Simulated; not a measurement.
Reactions of `BB1OCC1O`.

Gas-phase electronic energies from the program, PBE0-D4/def2-TZVP geometries. CBS: MP2 limit from def2 TZ/QZ plus the TZ coupled-cluster correction, frozen cores. This one scheme is used for every species, atoms too. Open shells (•) are unrestricted, without spin–orbit coupling. Spin–orbit coupling would lower the free atoms: a little for B, C, O. Each species was taken in one conformer, which may not be the lowest.

(1) Order these by ΔE at CCSD(T)/CBS, lowest first. (An estimate is asked.)
A. `BB1OCC1O` → 2 B• + 2 C• + 6 H• + 2 O•
B. `BB1OCC1O` + SiH₄ → `OC1COB1[SiH3]` + BH₃
C. `BB1OCC1O` + H–F → `OC1COB1F` + BH₃
D. `BB1OCC1O` → `BC1BOCO1`

Largest T1 diagnostic: 0.015, for `OC1COB1[SiH3]`.

Results:

(1) C (-37.1 kcal/mol), D (-26.6 kcal/mol), B (+1.0 kcal/mol), A (+1132.3 kcal/mol).

Wall times of runs on species here: PBE0-D4/def2-TZVP relaxation (7 runs), 0.76 to 64 s each. They ran on 2 to 4 threads of Arm Neoverse V1 or Intel Xeon 6975P-C (where recorded). Some shared hosts; development build.
